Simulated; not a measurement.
C₁₃H₂₈MoO₃⁺, that is Mo(CH)(OtBu)3 with one electron fewer, relaxed as a doublet with UKS PBE-D4/def2-SVP, starting from the PBE-D4/def2-SVP geometry of the neutral singlet. Force threshold 0.03 eV/Å.

In the def2 sets Mo takes a core potential; there is no spin–orbit coupling.

Start:

```xyz
45

Mo    0.127    0.247    0.096
C    -0.539   -1.274   -0.444
H    -0.960   -2.235   -0.784
O     2.001    0.072    0.039
C     2.980   -0.934   -0.302
C     2.788   -1.332   -1.770
C     4.346   -0.271   -0.081
C     2.791   -2.138    0.628
H     3.540   -2.087   -2.079
H     1.776   -1.760   -1.917
H     2.892   -0.445   -2.427
H     4.449    0.623   -0.728
H     5.170   -0.974   -0.318
H     4.452    0.052    0.974
H     1.778   -2.567    0.492
H     2.900   -1.828    1.687
H     3.541   -2.927    0.416
O    -0.504    0.527    1.847
C    -1.387   -0.115    2.792
C    -0.873   -1.532    3.074
C    -1.340    0.753    4.057
C    -2.799   -0.147    2.194
H    -1.521   -2.050    3.810
H    -0.858   -2.124    2.137
H     0.159   -1.495    3.479
H    -0.305    0.800    4.452
H    -1.999    0.338    4.846
H    -1.671    1.785    3.828
H    -2.802   -0.741    1.257
H    -3.140    0.881    1.958
H    -3.522   -0.601    2.902
O    -0.496    1.564   -1.096
C    -1.324    1.642   -2.277
C    -0.683    0.796   -3.384
C    -2.727    1.128   -1.931
C    -1.357    3.127   -2.661
H    -1.275    0.850   -4.320
H     0.344    1.156   -3.598
H    -0.621   -0.264   -3.064
H    -2.674    0.069   -1.607
H    -3.403    1.197   -2.808
H    -3.164    1.725   -1.105
H    -0.331    3.494   -2.864
H    -1.783    3.729   -1.834
H    -1.975    3.287   -3.568
```

```csv
step,energy (eV),largest force component (eV/Å),SCF passes
1,-21892.0239,4.585,76
2,-21892.3353,1.155,43
3,-21892.4200,0.410,36
4,-21892.4481,0.317,34
5,-21892.4758,0.179,40
6,-21892.4888,0.203,31
7,-21892.4985,0.167,34
8,-21892.5068,0.160,30
9,-21892.5117,0.205,33
10,-21892.5178,0.200,33
11,-21892.5281,0.212,32
12,-21892.5344,0.142,33
13,-21892.5405,0.146,26
14,-21892.5449,0.087,33
15,-21892.5473,0.088,32
16,-21892.5487,0.066,26
17,-21892.5499,0.039,30
18,-21892.5506,0.023,30
19,-21892.5513,0.021,30
20,-21892.5519,0.023,26
21,-21892.5530,0.025,30
```

Force components are those of the run's own axes.

End:

```xyz
45

Mo    0.0228   -0.3463    0.0851
C    -0.4178   -1.8593   -0.8237
H    -0.6778   -2.7938   -1.3508
O     1.8515   -0.2143    0.0754
C     3.0709   -0.8687   -0.4415
C     2.9214   -0.9905   -1.9578
C     4.2160    0.0652   -0.0480
C     3.1760   -2.2327    0.2416
H     3.8206   -1.4693   -2.3925
H     2.0451   -1.6204   -2.2183
H     2.8017    0.0063   -2.4268
H     4.0858    1.0651   -0.5059
H     5.1788   -0.3552   -0.3996
H     4.2695    0.1814    1.0518
H     2.3041   -2.8698   -0.0096
H     3.2349   -2.1203    1.3420
H     4.0909   -2.7552   -0.1009
O    -0.6800   -0.6501    1.7510
C    -1.5729   -0.2447    2.8414
C    -1.7721   -1.5105    3.6835
C    -0.8291    0.8490    3.6198
C    -2.8751    0.2593    2.2207
H    -2.4307   -1.2702    4.5415
H    -2.2526   -2.3098    3.0863
H    -0.8056   -1.8823    4.0751
H     0.1406    0.4748    4.0023
H    -1.4463    1.1639    4.4843
H    -0.6514    1.7392    2.9829
H    -3.3573   -0.5348    1.6160
H    -2.6947    1.1461    1.5792
H    -3.5813    0.5575    3.0200
O    -0.6563    1.0639   -0.8631
C    -1.3524    1.4330   -2.1131
C    -0.5736    0.8067   -3.2709
C    -2.7774    0.8855   -2.0114
C    -1.3174    2.9620   -2.1547
H    -1.0522    1.0683   -4.2347
H     0.4716    1.1757   -3.2930
H    -0.5652   -0.3009   -3.1868
H    -2.7698   -0.2193   -1.9107
H    -3.3459    1.1423   -2.9270
H    -3.3100    1.3239   -1.1440
H    -0.2731    3.3326   -2.1662
H    -1.8394    3.3937   -1.2781
H    -1.8248    3.3228   -3.0709
```

By distances, no bond broke or formed. The bond that changes most is Mo1–C2, from 1.75 to 1.82 Å (atoms count from 1).

The force fell under the threshold at step 18, but the optimiser went on and released 0.002 eV more. No frequencies were taken in this run, so the end may be a saddle point.

It took 1.9 min on 2 threads of AMD EPYC 7R13 on a shared host and a share (18 GiB) of an NVIDIA H100 80GB HBM3.
